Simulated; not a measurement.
Species: the radon ion Rn4+. Configuration: [Hg] 6p2. Method: Dirac Kohn-Sham, PBE, spin-unpolarised, spherical densities, point nucleus; open shells are shared between the two j in proportion to 2j + 1; computed with a radial shooting solver on a logarithmic mesh with Libxc functionals.

Spin-orbit splittings of the eigenvalues, e(l+1/2) - e(l-1/2), with zeta = 2 splitting/(2l+1) and mean radii in bohr:

shell  occ.  splitting (eV)  zeta (eV)  <r> j=l-1/2  <r> j=l+1/2
2p        6            2752       1835      0.05102      0.06045
3p        6           622.4      414.9       0.1532       0.1703
3d       10           130.2      52.10       0.1475       0.1526
4p        6           156.5      104.3       0.3563       0.3915
4d       10           29.14      11.66       0.3923       0.4033
4f       14           7.044      2.012       0.4043       0.4101
5p        6           32.77      21.85       0.8107       0.8939
5d       10           4.495      1.798        1.047        1.080
6p        2           5.298      3.532        1.953        2.144

Cost: the run behind this took 0.14 s on one thread (processor not recorded).
